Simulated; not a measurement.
Exchange energies: the exact (Fock) value of the Kohn-Sham orbitals and density-functional approximations, as 100 (|E| - |E exact|)/|E exact|, negative where the magnitude is too small. Species: Cm3+ [Rn] 5f7; P [Ne] 3s2 3p3; Bi4+ [Xe] 4f14 5d10 6s1. Calculated with a radial shooting solver on a logarithmic mesh with Libxc functionals: non-relativistic Kohn-Sham, PBE, spin-polarised, spherical densities, point nucleus. Every spin shell is full or empty, so the densities are truly spherical. Functionals are evaluated on that one density, not self-consistently.

functional,Cm3+,P,Bi4+
exact (hartree),-461.935,-22.6052,-365.116
LDA,-3.51,-8.08,-3.77
B88,+0.05,0.00,+0.04
PBEsol,-1.68,-3.52,-1.80
RPBE,-0.24,+0.06,-0.25
PW86,-0.46,+0.55,-0.43
WC,-0.58,-1.61,-0.64
AM05,-3.34,-7.04,-3.58
SOGGA,-1.68,-3.56,-1.81
APBE,+0.20,+0.63,+0.21
revTPSS,-0.90,-0.42,-0.92
r2SCAN,-0.23,+0.04,-0.20
MS2,-0.68,+0.14,-0.69
Tao-Mo,-0.84,-0.08,-0.86

Timing: 3 timed runs behind this took 0.2 to 0.45 s of wall time each, on one thread (processor not recorded).
